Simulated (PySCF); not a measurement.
Several molecules and their computed UV-vis stick spectra, shuffled. Computed, not measured: TDDFT PBE0/def2-SVPD, vertical, gas phase, core orbitals frozen in the response in PySCF. Geometries: PBE0-D3(BJ)/def2-SVP; one conformer of each isolated species. Triplets are in the Tamm–Dancoff approximation. Relativistic effects are left out although some hold elements past zinc.

A. `CS[SiH2]/C=C/[SiH3]`
B. `c1(C)ccsc1`
C. `[SiH3]S[SiH2]C1CC1`
D. `[CH3][GeH2][Br]`
E. `N#CC(Cl)=[Se]`

Lowest singlet levels (six at most, fewer where fewer were computed) with oscillator strengths:

1. 4.58 eV (f 0.024); 5.72 eV (f 0.002); 5.80 eV (f 0.001); 6.24 eV (f 0.419); 6.41 eV (f 0.038); 6.43 eV (f 0.085); T1 3.95 eV
2. 6.19 eV (f 0.016); 6.20 eV (f 0.017); 7.30 eV (f 0.004); 7.31 eV (f 0.030); 7.63 eV (f 0.000); 7.67 eV (f 0.022); T1 5.74 eV
3. 5.84 eV (f 0.015); 6.09 eV (f 0.001); 6.26 eV (f 0.000); 6.96 eV (f 0.006); 7.02 eV (f 0.034); 7.17 eV (f 0.010); T1 5.49 eV
4. 1.79 eV (f 0.000); 4.15 eV (f 0.122); 4.42 eV (f 0.002); 4.73 eV (f 0.001); 5.39 eV (f 0.062); 5.80 eV (f 0.233); T1 1.32 eV
5. 5.68 eV (f 0.075); 5.93 eV (f 0.077); 6.00 eV (f 0.002); 6.24 eV (f 0.001); 6.47 eV (f 0.006); 6.80 eV (f 0.002); T1 3.78 eV

Question: Which spectrum belongs to which structure?

Answer: 1 = A, 2 = D, 3 = C, 4 = E, 5 = B.
- A: S1 at 4.58 eV, HOMO→LUMO (98%); Löwdin shares by element: HOMO sulfur 69%, carbon 10% or more, silicon 8% or more; LUMO carbon 61% or more, silicon 17% (atoms not listed hold the other 21%); HOMO -6.91 and LUMO -1.25 eV.
- B: S1 at 5.68 eV, HOMO→LUMO (73%), HOMO-1→LUMO (16%); Löwdin shares by element: HOMO carbon 71% or more, sulfur 11% (atoms not listed hold the other 18%); LUMO carbon 56% or more, sulfur 22% (atoms not listed hold the other 21%); HOMO -6.73 and LUMO -0.33 eV; point group Cs.
- C: S1 at 5.84 eV, HOMO→LUMO (98%); Löwdin shares by element: HOMO sulfur 68%, silicon 19%; LUMO silicon 36%, sulfur 22%, hydrogen 6% or more (atoms not listed hold the other 36%); HOMO -7.32 and LUMO -0.18 eV.
- D: S1 at 6.19 eV, HOMO→LUMO (98%); Löwdin shares by element: HOMO (one of a set within 0.03 eV) bromine 79%, germanium 9%, carbon 8%; LUMO bromine 36%, germanium 34%, hydrogen 20% or more; HOMO -8.08 and LUMO -0.49 eV; point group Cs, 1 of its 6 listed states under f = 0.0005.
- E: S1 at 1.79 eV, HOMO→LUMO (100%); Löwdin shares by element: HOMO selenium 76%, carbon 12% or more, chlorine 7%; LUMO selenium 41%, carbon 30% or more, nitrogen 12%, chlorine 10%; HOMO -7.64 and LUMO -4.25 eV; point group Cs, 1 of its 6 listed states under f = 0.0005.

Time and hardware: 5 timed runs behind this (TDDFT PBE0/def2-SVPD; inputs of 5 to 16 atoms) took 34 s to 2.6 min of wall time each (median 87 s), on one thread of Intel Xeon Platinum 8259CL (where recorded). Some hosts were shared with other jobs, which can slow a run.
